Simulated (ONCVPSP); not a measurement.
PBE ONCV dataset for tantalum, scalar-relativistic all-electron reference.

ONCVPSP 4.0.1 was run on this input:

```
# ATOM AND REFERENCE CONFIGURATION
# atsym  z   nc   nv     iexc    psfile
  Ta 73.00   12    1        4      upf
#
#   n    l    f
    1    0    2.00
    2    0    2.00
    2    1    6.00
    3    0    2.00
    3    1    6.00
    3    2   10.00
    4    0    2.00
    4    1    6.00
    4    2   10.00
    4    3   14.00
    5    0    2.00
    5    1    6.00
    5    2    2.00
#
# PSEUDOPOTENTIAL AND OPTIMIZATION
# lmax
    2
#
#   l,   rc,      ep,       ncon, nbas, qcut
    0    2.35    0.23    4    7    2.60
    1    2.35    0.06    3    7    3.80
    2    2.15    0.00    5   10    8.30
#
# LOCAL POTENTIAL
# lloc, lpopt,  rc(5),   dvloc0
    4    5    1.50    0.00
#
# VANDERBILT-KLEINMAN-BYLANDER PROJECTORs
# l, nproj, debl
    0    3    2.20
    1    2    1.30
    2    2    2.90
#
# MODEL CORE CHARGE
# icmod, fcfact, rcfact
    1    0.55    0.00
#
# LOG DERIVATIVE ANALYSIS
# epsh1, epsh2, depsh
   -3.00    5.00    0.02
#
# OUTPUT GRID
# rlmax, drl
    6.00    0.01
#
# TEST CONFIGURATIONS
# ncnf
    4
# nvcnf
#   n    l    f
    2
    5    2    3.00
    6    0    2.00
#
    2
    5    2    3.00
    6    0    1.00
#
    1
    5    2    3.00
#
    3
    5    2    2.00
    6    0    2.00
    6    1    1.00
#
```

Command:

```bash
oncvpsp.x < Ta.dat > Ta.out
```

Resulting log (shortened: citation, most of the input echo, consistency checks and plot data are left out):

```
[... start of the log left out ...]

Reference configufation results
  iterations    25
  all-electron total energy (Ha)   -1.56028303D+04

Begin loop to  construct optimized pseudo wave functions
and semi-local pseudopoentials for all angular momenta

WARNING wellstate: moderately localized bound state found for n= 6 l=  0
WARNING scattering state with energy  0.05000000
WARNING will be used for the first projector

   Wellstate for l =  0  n =  8
     eigenvalue =   0.0500
     asymptotic potential =   0.5500
     half-point radius =  6.8189

   Wellstate for l =  0  n =  9
     eigenvalue =   2.2500
     asymptotic potential =   2.7500
     half-point radius =  4.2861

   Wellstate for l =  0  n = 10
     eigenvalue =   4.4500
     asymptotic potential =   4.9500
     half-point radius =  4.1269

Calculating optimized projector #   1

 for l=   0

    Fraction of norm inside rc  0.081689
    Optimizing pswf for qcut=   2.60 a_B^-1,  ecut=   3.37 Ha
    Residual kinetic energy error=  5.44D-03 Ha
 ERROR pspot:  first pseudo wave function has node,          program will stop
 ERROR pspot: try changing psp parameters for this l
```

The run stopped because the optimised pseudo-wave of the first projector has a node, so the radial equation cannot be inverted for a potential.

The run took about 0.5 s on one core of a shared server CPU.
